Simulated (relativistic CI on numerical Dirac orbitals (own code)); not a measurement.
## Inner-shell lines of Ho35+

Method of calculation: Dirac-Coulomb-Breit CI, separate exchange-only KLI orbitals for each configuration, a model potential for QED, unscaled Slater integrals (own radial code, finite nucleus).

Configuration list (outside the closed core 1s2 2p6 3s2 3p6 3d10): 2s2.4s2.4p2, 2s.4s2.4p3, 2s.4s2.4p2.5p, 2s.4s.4p3.5p, 2s.4s.4p4, 2s2.4s.4p3. Levels of other configurations are missing.

The table holds the strongest lines. The upper levels have an inner-shell vacancy. Auger decay, open to those above the ionisation limit, is not computed, and radiative decays to configurations outside the model are missing too. Absolute energies can be off by a few tenths of a per cent, so close lines can change order. LS names give the leading component, which can be well under half, for lower levels too. Brackets number the levels in order of energy.

```
  λ (Å)                     Upper                 Lower   A (s⁻¹)  gA (s⁻¹)
1.33298     2s.4s2.4p3 5S°_2 [18]  2s2.4s2.4p2 3P_2 [4]  2.80e+13  1.40e+14
1.33274     2s.4s2.4p3 3S°_1 [19]  2s2.4s2.4p2 3P_2 [4]  6.12e+13  1.84e+14
1.33257     2s.4s2.4p3 3P°_2 [16]  2s2.4s2.4p2 1D_2 [3]  3.93e+13  1.96e+14
1.33246     2s.4s2.4p3 3P°_1 [23]  2s2.4s2.4p2 1S_0 [5]  5.77e+13  1.73e+14
1.33236     2s.4s2.4p3 1P°_1 [17]  2s2.4s2.4p2 1D_2 [3]  7.80e+13  2.34e+14
1.33221     2s.4s2.4p3 3D°_3 [20]  2s2.4s2.4p2 3P_2 [4]  5.46e+13  3.82e+14
1.33201     2s.4s2.4p3 1D°_2 [21]  2s2.4s2.4p2 3P_2 [4]  3.36e+13  1.68e+14
1.33198     2s.4s2.4p3 3P°_2 [16]  2s2.4s2.4p2 3P_1 [2]  4.04e+13  2.02e+14
1.32476     2s.4s2.4p3 1P°_1 [25]  2s2.4s2.4p2 1S_0 [5]  4.69e+13  1.41e+14
1.32459       2s.4s.4p4 5P_3 [26]  2s2.4s.4p3 5S°_2 [6]  3.69e+13  2.58e+14
1.32454     2s.4s2.4p3 5S°_2 [18]  2s2.4s2.4p2 3P_1 [2]  2.06e+13  1.03e+14
1.32439     2s.4s2.4p3 1P°_1 [17]  2s2.4s2.4p2 3P_0 [1]  9.12e+13  2.74e+14
1.32436     2s.4s2.4p3 3D°_3 [20]  2s2.4s2.4p2 1D_2 [3]  2.69e+13  1.88e+14
1.32431     2s.4s2.4p3 3S°_1 [19]  2s2.4s2.4p2 3P_1 [2]  1.10e+14  3.30e+14
1.32417     2s.4s2.4p3 1D°_2 [21]  2s2.4s2.4p2 1D_2 [3]  1.13e+14  5.65e+14
1.32387       2s.4s.4p4 3P_2 [27]  2s2.4s.4p3 5S°_2 [6]  9.75e+13  4.87e+14
1.32367     2s.4s2.4p3 3P°_2 [24]  2s2.4s2.4p2 3P_2 [4]  7.47e+13  3.73e+14
1.32351     2s.4s2.4p3 1P°_1 [25]  2s2.4s2.4p2 3P_2 [4]  1.09e+14  3.28e+14
1.32335     2s.4s2.4p3 3P°_1 [23]  2s2.4s2.4p2 1D_2 [3]  5.84e+13  1.75e+14
1.32235       2s.4s.4p4 3S_1 [28]  2s2.4s.4p3 5S°_2 [6]  6.18e+13  1.85e+14
1.24589    2s.4s.4p3.5p 5P_3 [75]  2s2.4s.4p3 5S°_2 [6]  2.06e+13  1.45e+14
1.24546  2s.4s2.4p2.5p 3D°_3 [50]  2s2.4s2.4p2 1D_2 [3]  2.23e+13  1.56e+14
1.24535  2s.4s2.4p2.5p 5D°_2 [48]  2s2.4s2.4p2 3P_1 [2]  1.84e+13  9.21e+13
1.24483  2s.4s2.4p2.5p 3D°_3 [69]  2s2.4s2.4p2 3P_2 [4]  2.31e+13  1.62e+14
1.24251    2s.4s.4p3.5p 5P_2 [93]  2s2.4s.4p3 5S°_2 [6]  1.87e+13  9.35e+13
1.24238    2s.4s.4p3.5p 5P_3 [94]  2s2.4s.4p3 5S°_2 [6]  3.31e+13  2.32e+14
1.24215    2s.4s.4p3.5p 5P_1 [95]  2s2.4s.4p3 5S°_2 [6]  3.64e+13  1.09e+14
1.24215  2s.4s2.4p2.5p 3D°_1 [45]  2s2.4s2.4p2 3P_0 [1]  3.96e+13  1.19e+14
1.24206  2s.4s2.4p2.5p 3D°_2 [56]  2s2.4s2.4p2 3P_1 [2]  3.89e+13  1.95e+14
1.24205  2s.4s2.4p2.5p 1F°_3 [62]  2s2.4s2.4p2 1D_2 [3]  3.65e+13  2.55e+14
1.24187  2s.4s2.4p2.5p 3P°_2 [81]  2s2.4s2.4p2 3P_2 [4]  2.87e+13  1.43e+14
1.24182  2s.4s2.4p2.5p 3D°_3 [82]  2s2.4s2.4p2 3P_2 [4]  2.99e+13  2.09e+14
1.24172    2s.4s.4p3.5p 3P_2 [97]  2s2.4s.4p3 5S°_2 [6]  1.73e+13  8.65e+13
1.24169  2s.4s2.4p2.5p 1D°_2 [65]  2s2.4s2.4p2 1D_2 [3]  2.52e+13  1.26e+14
1.24169  2s.4s2.4p2.5p 1P°_1 [91]  2s2.4s2.4p2 1S_0 [5]  3.91e+13  1.17e+14
```

The calculation behind this took 0.35 s of wall time on one thread (processor not recorded).
